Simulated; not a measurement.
Consider the redistribution: `[CH3][AlH][TeH]` + `Cl[C]1=[CH][AlH]1` → `[CH3][AlH][Cl]` + `[TeH][C]1=[CH][AlH]1`.

Calculated with an electronic-structure code (gas phase, PBE0-D4/def2-TZVP geometries, no zero-point term in ΔE). CBS: MP2 limit from def2 TZ/QZ plus the TZ coupled-cluster correction, frozen cores. Elements past krypton have def2 core potentials. For Te outer-core shells are correlated without core-valence functions, which leaves a few kJ/mol of doubt a bond.

| species | SCS-MP2/def2-TZVPP energy (Eh) |
| --- | --- |
| `[CH3][AlH][TeH]` | -550.44537 |
| `Cl[C]1=[CH][AlH]1` | -778.84796 |
| `[CH3][AlH][Cl]` | -742.17987 |
| `[TeH][C]1=[CH][AlH]1` | -587.14506 |

Question: Work out ΔE.

Answer: ΔE = (-742.17987) + (-587.14506) − (-550.44537) − (-778.84796) = -0.03160 Eh = -83.0 kJ/mol. CCSD(T)/CBS gives -79.7 kJ/mol.

Largest T1 diagnostic among the species: 0.014.

Leaving LDA and LC-ωPBE aside and taking each functional with its dispersion term where it has one, the values, not all of them listed here, spread over 17.3 kJ/mol, from B97M-V to PBE-D4. LDA lies +5.0 kJ/mol from PBE without D4. At CCSD(T), def2-SVP lies +3.3 kJ/mol from the extrapolated value and def2-TZVPP +0.0 kJ/mol.

Wall times of runs on species here (6 to 8 atoms): CCSD(T)/def2-SVP single point (4 runs), 1.1 to 4.7 s each; PBE0-D4/def2-TZVP vibrational analysis (4 runs), 58 s to 2.4 min each. They ran on 2 threads of Arm Neoverse V1 or Arm Neoverse V2 (where recorded). Some hosts were shared, and the program was a development build.
